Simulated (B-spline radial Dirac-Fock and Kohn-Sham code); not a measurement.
Core and valence levels of No³⁷⁺

System: the No³⁷⁺ ion in the configuration [Kr] 4d10 4f14 5s2 5p3; nuclear rms radius 5.8989 fm (A = 259).

Input file task.json (cfg lists n, l and occupation; rrms is the nuclear radius in fm):

```json
{"items": [{
  "Z": 102,
  "q": 37,
  "cfg": [[1, 0, 2], [2, 0, 2], [2, 1, 6], [3, 0, 2], [3, 1, 6], [3, 2, 10], [4, 0, 2], [4, 1, 6], [4, 2, 10], [4, 3, 14], [5, 0, 2], [5, 1, 3]],
  "A": 259,
  "rrms": 5.8989,
  "do": ["binding"]
}]}
```

Command: `python xray_run.py task.json out`

These are calculated numbers from an atomic code on a B-spline grid; the model is multi-electron Dirac-Fock with separately optimised hole states, Breit and Lamb-shift corrections added in first order. Correlation energy is missing from these numbers. Energies are counted from the vacuum level. Subshells whose hole state is unreliable or did not converge are left out.

All terms are in eV, carry their sign (relaxation lowers the binding energy) and add up to the binding energy; ⟨r⟩ is the mean radius of the orbital in the initial state.

| subshell | −ε (Koopmans) | relaxation | Breit | QED | binding energy | ⟨r⟩ (bohr) |
| --- | --- | --- | --- | --- | --- | --- |
| K (1s) | 151651.0 | -96.27 | -693.64 | -372.14 | 150489.0 | 0.012 |
| L1 (2s) | 30717.1 | -50.36 | -91.68 | -66.16 | 30508.9 | 0.048 |
| L2 (2p1/2) | 29754.2 | -57.61 | -151.90 | -9.08 | 29535.6 | 0.038 |
| L3 (2p3/2) | 23258.9 | -48.58 | -73.70 | -9.46 | 23127.1 | 0.050 |
| M1 (3s) | 8991.9 | -22.71 | -19.56 | -15.50 | 8934.1 | 0.125 |
| M2 (3p1/2) | 8550.2 | -25.16 | -32.38 | -2.60 | 8490.1 | 0.117 |
| M3 (3p3/2) | 6995.0 | -20.26 | -14.94 | -2.69 | 6957.1 | 0.137 |
| M4 (3d3/2) | 6319.2 | -24.01 | -14.07 | 0.95 | 6282.1 | 0.118 |
| M5 (3d5/2) | 6026.7 | -22.67 | -9.55 | 0.27 | 5994.7 | 0.124 |
| N1 (4s) | 3318.6 | -5.66 | -5.36 | -4.36 | 3303.3 | 0.268 |
| N3 (4p3/2) | 2670.9 | -4.35 | -3.71 | -0.71 | 2662.2 | 0.301 |
| N4 (4d3/2) | 2346.5 | -4.83 | -3.14 | 0.28 | 2338.8 | 0.293 |
| N5 (4d5/2) | 2267.9 | -4.37 | -1.97 | 0.10 | ? | 0.303 |
| N6 (4f5/2) | 1845.9 | -5.41 | -0.94 | 0.30 | 1839.9 | 0.282 |
| N7 (4f7/2) | 1823.7 | -5.15 | -0.39 | 0.22 | 1818.4 | 0.287 |
| O1 (5s) | 1575.2 | -0.67 | -1.83 | -1.43 | 1571.3 | 0.510 |
| O2,3 (5p) | 1388.4 | -0.53 | -1.76 | -0.22 | 1385.9 | 0.571 |

**Question.** Which binding energy belongs in the row of N5 (4d5/2)?

**Answer.** 2261.6 eV, the sum of the terms in that row (to rounding).

For the deepest level, K (1s), the Breit terms make up -0.461 % of the binding energy, QED -0.247 % and orbital relaxation -0.064 %.

Spin-orbit splittings: 2p 6408.5 eV, 3p 1533.0 eV, 3d 287.4 eV, 4d 77.13 eV, 4f 21.50 eV.

Going to the tabulated ground configuration of the next ion removes an electron from O2,3 (5p), computed at 1385.9 eV. NIST lists 1350 ± 70 eV as the ionisation energy of this species (theoretical), -35.89 eV from the computed value, within the stated uncertainty.
